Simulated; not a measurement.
A set of 12 reactions (substitution), with CCSD(T)/CBS values in kJ/mol:

| reaction | ΔE |
| --- | --- |
| `N#C[Si](Cl)(Cl)Cl` + CH₃SH → `CSC#N` + `Cl[SiH](Cl)Cl` | 46.9 |
| `C=CCCF` + HBr → `C=CBr` + `CCF` | 19.4 |
| `CC(C)F` + `[SiH3]N[SiH3]` → `CN([SiH3])[SiH3]` + `CCF` | 59.8 |
| `[NH2][AlH][CH]=S` + `C=C(O)[SiH3]` → `C=C([SiH3])OC=S` + `[NH2][AlH2]` | 30.6 |
| `CCCCCCCC` + `[NH2][SbH2]` → `CC[NH][SbH2]` + `CCCCCC` | 28.0 |
| `C[CH2][AlH2]` + `[SiH3][SeH]` → `CC[Se][SiH3]` + `[AlH3]` | 28.3 |
| `C[SiH2][GeH2][SH]` + `O[Si](O)([SiH3])Br` → `CO[Si](O)([SiH3])Br` + `[SiH3][GeH2][SH]` | 97.6 |
| `C[CH2][Ga]([Cl])[O]C(C)C` + `CC[O][Zr]([OH])([OH])[O]CC` → `CC[O][Zr]([OH])([O]CC)[O]CC` + `CC(C)[O][GaH][Cl]` | 67.3 |
| `C[CH]1[CH2][Al]1[CH3]` + `N=C(F)Cl` → `C/N=C(/F)Cl` + `[CH3][Al]1[CH2][CH2]1` | 17.0 |
| `COB(N)N` + `CBCS` → `CBCSC` + `NB(N)O` | -34.6 |
| `C#CC=S` + `NB(O)Cl` → `NB(Cl)OC=S` + `C#C` | 33.3 |
| `C=C(Cl)Br` + `N[SiH3]` → `C=C(Br)N[SiH3]` + HCl | -34.1 |

Computed with an electronic-structure code on PBE0-D4/def2-TZVP structures; ΔE is electronic, products minus reactants. CCSD(T)/CBS adds triple-zeta CCSD(T) − MP2 to the extrapolated MP2 energy (def2 sets, frozen cores). This one scheme is used for every species. DFT in def2-TZVPP. B3LYP here is the variant with VWN-RPA as its local correlation; programs differ in this. Elements past krypton have def2 core potentials. For Br, Ga, Ge, Sb, Se, Zr outer-core shells are correlated without core-valence functions, which leaves a few kJ/mol of doubt a bond. Scalar relativity is left out up to krypton. One conformer a species, not always the lowest. Close contacts that the SMILES don't draw, and that count in the energies: S···B 2.15 Å in `CBCS`.

(1) Give the mean, mean absolute and largest difference (level minus CCSD(T)/CBS, kJ/mol) for: PBE0-D4, B3LYP-D4, ωB97X-V, PBE, r2SCAN, PBE0, B3LYP, HF/def2-TZVPP, SCS-MP2/def2-TZVPP, CCSD/def2-TZVPP, SCS-MP2/def2-QZVPP, HF/CBS(def2), MP2/CBS(def2), CCSD/CBS(def2). (Best estimate.)

The largest T1 diagnostic in the set is 0.016, for `C#CC=S` (customary mark 0.02).

CCSD(T)/CBS is a level of theory with its own doubt, and the functionals carry their triple-zeta basis error, so these figures describe this set and don't rank the functionals.

## Answers

(1) The calculation gave: 
```
             level  mean  mean absolute  largest
           PBE0-D4  -2.7            4.6    -12.0
          B3LYP-D4  -5.0            5.5    -14.0
           ωB97X-V  -4.3            4.7    -13.0
               PBE  -2.9            7.4    -18.1
            r2SCAN  -2.4            5.4    -16.0
              PBE0  -1.9            4.9    -13.0
             B3LYP  -3.6            6.1    -12.7
     HF/def2-TZVPP  -5.4            6.9    -21.8
SCS-MP2/def2-TZVPP  -1.9            3.1     -7.7
   CCSD/def2-TZVPP  -1.0            2.3     -8.2
SCS-MP2/def2-QZVPP  -1.2            2.2     -4.5
      HF/CBS(def2)  -5.6            7.1    -22.8
     MP2/CBS(def2)   0.9            2.9      8.4
    CCSD/CBS(def2)   0.3            1.3     -4.6
```

Wall-clock times of runs on species here (2 to 27 atoms): PBE0-D4/def2-TZVPP single point (47 runs), 0.2 to 14 s each on 2 to 11 threads, plus one NVIDIA H100 GPU for 7 of the runs; B3LYP-D4/def2-TZVPP single point (47 runs), 0.25 to 15 s each on 2 to 11 threads, plus one NVIDIA H100 GPU for 7 of the runs; CCSD(T)/def2-QZVPP single point (10 runs), 0.95 to 77 s each on 2 to 4 threads, plus one NVIDIA H100 GPU for 3 of the runs; MP2/def2-QZVPP single point (37 runs), 4.8 to 49 s each on 2 to 11 threads, plus one NVIDIA H100 GPU for 7 of the runs; CCSD(T)/def2-TZVPP single point (47 runs), 0.25 s to 9.5 min each on 2 to 11 threads, plus one NVIDIA H100 GPU for 9 of the runs; PBE0-D4/def2-TZVP vibrational analysis (34 runs), 1.5 s to 3.9 min each on 2 to 4 threads. They ran on various AMD EPYC, Arm Neoverse and Intel Xeon processors (where recorded). Some hosts and some GPUs were shared, and the program was a development build.
